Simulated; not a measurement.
All-electron atom: Ds in [Rn] 5f14 6d9 7s1 (a chosen configuration; the ground configuration is not known). Calculated with a radial shooting solver on a logarithmic mesh with Libxc functionals: scalar-relativistic Kohn-Sham, BLYP, spin-polarised, spherical densities, point nucleus; open shells are filled with parallel spins first (spin-orbit coupling, left out, can overturn this in heavy ions).

Unscreened Slater integrals over Kohn-Sham orbitals (hartree). They are taken over the spin-up orbitals.

integral      value
F0(6d,6d)   0.46788
F2(6d,6d)   0.24142
F4(6d,6d)   0.15901
F0(6d,7s)   0.38586
G2(6d,7s)   0.14317
F0(6d,6p)   0.55571
F2(6d,6p)   0.25997
G1(6d,6p)   0.28414
G3(6d,6p)   0.17786
F0(6d,5f)   0.60015
F2(6d,5f)   0.16699
F4(6d,5f)  0.081157
G1(6d,5f)  0.056881
G3(6d,5f)  0.050206
G5(6d,5f)  0.040227
F0(7s,7s)   0.34387
F0(7s,6p)   0.42365
G1(7s,6p)  0.046169
F0(7s,5f)   0.44271
G3(7s,5f)  0.017106
F0(6p,6p)   0.73066
F2(6p,6p)   0.39980
F0(6p,5f)   0.85733
F2(6p,5f)   0.34717
G2(6p,5f)   0.17146
G4(6p,5f)   0.13568
F0(5f,5f)    1.1997
F2(5f,5f)   0.61028
F4(5f,5f)   0.40632
F6(5f,5f)   0.30173

Derived for the open shells (J is the average intra-shell exchange parameter used in DFT+U). 6d: Racah B = F2/49 - 5 F4/441 = 0.003124 hartree, C = 35 F4/441 = 0.01262 hartree, C/B = 4.04, F4/F2 = 0.659, J = (F2 + F4)/14 = 0.02860 hartree.

The calculation behind this took 0.6 s on one thread (processor not recorded).
